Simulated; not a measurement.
Reactions of C3H7FOSi (`C=C[SiH](F)OC`).

Calculated with an electronic-structure code (gas phase, PBE0-D4/def2-TZVP geometries, no zero-point term in ΔE). CCSD(T)/CBS is the MP2 limit (def2-TZVPP, def2-QZVPP) plus CCSD(T) − MP2 in def2-TZVPP, frozen cores. This one scheme is used for every species. Functionals use def2-TZVPP. One conformer a species, not always the lowest.

```csv
reaction,ωB97X-V (kJ/mol),CCSD/CBS(def2) (kJ/mol),r2SCAN-D4 (kJ/mol)
`C=C[SiH](F)OC` + BH₃ → `B[SiH](F)C=C` + CH₃OH,135,138,131
`C=C[SiH](F)OC` + H₂O → `CO[SiH](O)F` + ethylene,-112,-113,-114
`C=C[SiH](F)OC` + `S[SiH2]Cl` → `CO[SiH](F)S[SiH2]Cl` + ethylene,-62,-63,-66
`C=C[SiH](F)OC` + `C#CO` → `C#COC=C` + `CO[SiH2]F`,61,68,60
`C=C[SiH](F)OC` + `F[SiH2][SiH3]` → `C=C[SiH2][SiH2]F` + `CO[SiH2]F`,12,10,12
`C=C[SiH](F)OC` + `F[SiH3]` → `C=C[SiH](F)[SiH2]F` + CH₃OH,131,137,129
`C=C[SiH](F)OC` + CH₃NH₂ → `CN[SiH](F)OC` + ethylene,-68,-70,-68
```

Q: Give the CCSD(T)/CBS values in the same order. (Best estimate.)

A: the program gave: 137, -110, -65, 67, 10, 135, -69 kJ/mol.

Largest T1 diagnostic: 0.013, for `C#COC=C`.

Wall-clock times of runs on species here: PBE0-D4/def2-TZVP vibrational analysis (12 runs), 0.8 s to 3.4 min each. They ran on 2 to 4 threads of various AMD EPYC and Arm Neoverse processors (where recorded). Some shared hosts; development build.
